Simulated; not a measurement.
The rutherfordium ion Rf+, configuration [Hg] 5f14 6p4 6d1 7s2 7p2 (not the ground configuration).

Method: Dirac Kohn-Sham, LDA (Slater exchange, Perdew-Zunger correlation), spin-unpolarised, spherical densities, finite nucleus; open shells are shared between the two j in proportion to 2j + 1; Fermi nuclear charge, rms radius 5.95 fm (estimated from 0.836 A^(1/3) + 0.57 fm); computed with a radial shooting solver on a logarithmic mesh with Libxc functionals.

Energy parts (eV):
| part | energy |
|---|---|
| total | -1052839.40 |
| kinetic | 1396031.09 |
| electron-nucleus | -2815806.28 |
| Hartree | 382882.83 |
| exchange-correlation | -15947.03 |

Orbitals (lengths in bohr, moments of r in powers of bohr; <r^-3> diverges for s and p1/2; r(max) is where P^2 peaks):
| orbital | occ. | eigenvalue (eV) | r(max) | <r^-3> | small-component weight |
|---|---|---|---|---|---|
| 1s1/2 | 2 | -157032.4 | 0.006363 | - | 1.71e-01 |
| 2s1/2 | 2 | -30826.86 | 0.03980 | - | 4.13e-02 |
| 2p1/2 | 2 | -29926.72 | 0.02713 | - | 4.17e-02 |
| 2p3/2 | 4 | -22742.57 | 0.03778 | 55680 | 3.32e-02 |
| 3s1/2 | 2 | -8089.985 | 0.1134 | - | 1.44e-02 |
| 3p1/2 | 2 | -7661.253 | 0.1039 | - | 1.44e-02 |
| 3p3/2 | 4 | -5954.110 | 0.1247 | 14590 | 1.19e-02 |
| 3d3/2 | 4 | -5277.971 | 0.09485 | 2631 | 1.18e-02 |
| 3d5/2 | 6 | -4960.561 | 0.1002 | 1864 | 1.12e-02 |
| 4s1/2 | 2 | -2218.513 | 0.2511 | - | 5.48e-03 |
| 4p1/2 | 2 | -2014.916 | 0.2457 | - | 5.40e-03 |
| 4p3/2 | 4 | -1543.183 | 0.2847 | 4115 | 4.41e-03 |
| 4d3/2 | 4 | -1222.339 | 0.2709 | 715.4 | 4.19e-03 |
| 4d5/2 | 6 | -1140.693 | 0.2814 | 490.3 | 3.98e-03 |
| 4f5/2 | 6 | -717.5627 | 0.2327 | 129.6 | 3.63e-03 |
| 4f7/2 | 8 | -694.3576 | 0.2372 | 119.0 | 3.54e-03 |
| 5s1/2 | 2 | -541.9462 | 0.5063 | - | 1.97e-03 |
| 5p1/2 | 2 | -455.1621 | 0.5141 | - | 1.87e-03 |
| 5p3/2 | 4 | -327.9789 | 0.5905 | 1100 | 1.48e-03 |
| 5d3/2 | 4 | -201.0707 | 0.6196 | 166.6 | 1.25e-03 |
| 5d5/2 | 6 | -182.5013 | 0.6429 | 111.6 | 1.16e-03 |
| 6s1/2 | 2 | -97.5030 | 1.045 | - | 5.05e-04 |
| 6p1/2 | 1.33333 | -69.8881 | 1.117 | - | 4.22e-04 |
| 6p3/2 | 2.66667 | -47.8860 | 1.321 | 179.4 | 2.96e-04 |
| 5f5/2 | 6 | -39.9913 | 0.7347 | 17.99 | 7.08e-04 |
| 5f7/2 | 8 | -36.9177 | 0.7502 | 16.05 | 6.75e-04 |
| 6d3/2 | 0.4 | -17.5882 | 1.674 | 15.57 | 1.54e-04 |
| 7s1/2 | 2 | -17.1825 | 2.451 | - | 8.97e-05 |
| 6d5/2 | 0.6 | -15.9048 | 1.762 | 9.973 | 1.38e-04 |
| 7p1/2 | 0.666667 | -11.2329 | 2.854 | - | 6.31e-05 |
| 7p3/2 | 1.33333 | -8.4688 | 3.427 | 22.96 | 4.52e-05 |
| 7d3/2 | 0 | -3.2291 | 5.336 | 1.610 | 1.96e-05 |
| 7d5/2 | 0 | -3.0499 | 5.575 | 1.095 | 1.85e-05 |
| 6f5/2 | 0 | -1.5000 | 6.020 | 0.07820 | 8.22e-06 |
| 6f7/2 | 0 | -1.4873 | 6.089 | 0.07433 | 8.10e-06 |

The highest occupied level is 7p3/2 at -8.469 eV. The density falls to 0.001 e/bohr^3 at r = 5.07 bohr. The electron density at the nucleus is 1.711e+07 e/bohr^3. Summed over all electrons, <r^2> = 89.43 bohr^2, which gives a Langevin (diamagnetic) susceptibility term of -70.8 x 10^-6 cm^3/mol.

Time and hardware: the calculation behind this took 0.31 s on one thread (processor not recorded).
